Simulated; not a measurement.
Results of a calculation; reference values are marked as such.
Md2+, 99 electrons, occupied as [Rn] 5f13 (the NIST ground configuration).

Level of theory: scalar-relativistic Kohn-Sham, PBE, spin-polarised, spherical densities, finite nucleus; open shells are filled with parallel spins first (spin-orbit coupling, left out, can overturn this in heavy ions); Fermi nuclear charge, rms radius 5.89 fm (estimated from 0.836 A^(1/3) + 0.57 fm); hard spherical wall at 12 bohr (a radial shooting solver on a logarithmic mesh with Libxc functionals).

Energy parts (Ry):
total: -71215.3968
kinetic: 87498.0692
electron-nucleus: -183652.4266
Hartree: 26060.1347
exchange-correlation: -1121.1742

Orbitals (lengths in bohr, moments of r in powers of bohr):
orbital  occ.  eigenvalue (Ry)       <r^4>   <1/r>
1s up       1        -10747.31   1.171e-07   146.7
1s down     1        -10747.31   1.171e-07   146.7
2s up       1        -2086.208  0.00001525   34.66
2s down     1        -2086.208  0.00001525   34.66
2p up       3        -1669.293  0.00001547   27.27
2p down     3        -1669.293  0.00001547   27.27
3s up       1        -542.6377   0.0005362   12.64
3s down     1        -542.6269   0.0005362   12.64
3p up       3        -429.3033   0.0006937   10.60
3p down     3        -429.2916   0.0006937   10.60
3d up       5        -344.7868   0.0005440   9.713
3d down     5        -344.7776   0.0005439   9.713
4s up       1        -146.1002     0.01034   5.542
4s down     1        -146.0934     0.01034   5.542
4p up       3        -109.2248     0.01517   4.740
4p down     3        -109.2192     0.01517   4.740
4d up       5        -77.01547     0.01859   4.273
4d down     5        -77.00916     0.01859   4.273
4f up       7        -44.65275     0.01866   3.933
4f down     7        -44.64251     0.01865   3.933
5s up       1        -34.44656      0.1667   2.571
5s down     1        -34.41508      0.1665   2.572
5p up       3        -22.59266      0.2858   2.176
5p down     3        -22.55280      0.2855   2.177
5d up       5        -11.52127      0.5493   1.828
5d down     5        -11.47579      0.5491   1.829
5f up       7         -1.51542       4.579   1.251
5f down     6         -1.47291       4.757   1.248
6s up       1         -5.65671       4.119   1.082
6s down     1         -5.61869       4.147   1.081
6p up       3         -2.96805       11.80  0.8213
6p down     3         -2.94218       11.96  0.8186
6d up       0         -0.95731       110.9  0.4783
6d down     0         -0.94822       114.0  0.4749
7s up       0         -1.17252       182.3  0.3931
7s down     0         -1.16708       184.5  0.3919
7p up       0         -0.74122       552.9  0.2966
7p down     0         -0.73821       560.0  0.2957

The highest occupied level is 5f down at -20.040 eV. Summed over all electrons, <r^2> = 51.90 bohr^2, which gives a Langevin (diamagnetic) susceptibility term of -41.1 x 10^-6 cm^3/mol. The electron density at the nucleus is 1.496e+07 e/bohr^3 (large components only).

Run time: the run behind this took 0.47 s of wall time on one thread (processor not recorded).
